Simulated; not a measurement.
Reaction (substitution at a C–C bond): `O=C(O)C(=O)O` + `O[SiH2][SiH3]` → `O=C(O)O[SiH2][SiH3]` + `O=CO`

Calculated with an electronic-structure code (gas phase, PBE0-D4/def2-TZVP geometries, no zero-point term in ΔE). CBS: MP2 limit from def2 TZ/QZ plus the TZ coupled-cluster correction, frozen cores. This one scheme is used for every species. One conformer a species, not always the lowest.

| level | ΔE (kJ/mol) |
| --- | --- |
| SCS-MP2/def2-QZVPP | -41.5 |
| CCSD/CBS(def2) | -45.3 |

What does CCSD(T)/CBS give? (Best estimate.)

Computed: -43.5 kJ/mol. The listed levels differ from it by 2.0, -1.8 kJ/mol.

Largest T1 diagnostic among the species: 0.016.

From PBE to PBE0 (25 % exact exchange), in def2-TZVPP and without D4, ΔE moves by −5.7 kJ/mol. The D4 term adds −4.7 kJ/mol with B3LYP and −2.7 kJ/mol with PBE0; it sums over pairs of atoms, weighted by their polarisabilities, and B3LYP, whose exchange is more repulsive, gets the larger term. In def2-TZVPP, CCSD(T) changes the Hartree–Fock value by +16.2 kJ/mol (the triples alone add +1.8 kJ/mol) and MP2 changes it by +18.3 kJ/mol.

B3LYP here is the variant with VWN-RPA as its local correlation; programs differ in this.

CCSD(T)/CBS has its own doubt, a few kJ/mol and more with outer-core shells, so smaller differences from it don't rank the levels.

Wall-clock times of runs on species here (5 to 12 atoms): PBE0-D4/def2-TZVPP single point (4 runs), 1.6 to 2.6 s each on 2 to 4 threads, plus one NVIDIA H100 GPU for one of the runs; CCSD(T)/def2-QZVPP single point, 8 min on 2 threads. They ran on various AMD EPYC and Arm Neoverse processors. The hosts and some GPUs were shared, so the times are rough. The program was a development build.
